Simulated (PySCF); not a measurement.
Predicted microwave data (PBE0/pcSseg-1 in PySCF (dipole) on a GFN2-xTB geometry, gas phase) for one isomer of C4H15N3Si:

```
Rotational constants : A = 3867, B = 780.4, C = 712.1 MHz
Dipole components    : |μa| = 0.19 D, |μb| = 0.30 D, |μc| = 0.70 D
Inertial defect      : -68.55 u·Å²
κ                    : -0.96
```

Question: Which candidate fits, each taken in the one conformer that was computed?
A. `[CH3:1][SiH2:2][NH:3][CH:4]([CH2:5][NH2:6])[CH2:7][NH2:8]` with C1–Si2–N3–C4 179°, Si2–N3–C4–C5 97°, N3–C4–C5–N6 57°, C4–C5–N6–H -172° and 69°, N3–C4–C7–N8 71°
B. `[CH3:1][CH2:2][CH2:3][NH:4][Si@@H:5]([NH2:6])[NH:7][CH3:8]` with C1–C2–C3–N4 -63°, C2–C3–N4–Si5 129°, C3–N4–Si5–N6 -33°, N4–Si5–N6–H -53° and 172°, N4–Si5–N7–C8 177°

Answer: B. It is CCCN[Si@@H](N)NC, a near-prolate asymmetric top, point group C1. The candidates at the same level (rigid rotor, commonest isotopes):

```csv
SMILES,A (MHz),B (MHz),C (MHz),μa (D),μb (D),μc (D),Δ (u·Å²),point group,rotor
C[SiH2]NC(CN)CN,1965,1023,778.0,1.50,1.32,1.34,-101.61,C1,asymmetric top
CCCN[Si@@H](N)NC,3867,780.4,712.1,0.19,0.30,0.70,-68.55,C1,near-prolate asymmetric top
```

`C[SiH2]NC(CN)CN` has A 49 % too low. No structure here is proved a minimum.

Of two timed runs behind this (PBE0/pcSseg-1 NMR shielding; inputs of 23 atoms), the shorter took 79 s of wall time and the longer 95 s, on one thread of Arm Neoverse N1. The hosts were shared with other jobs, which can slow a run.
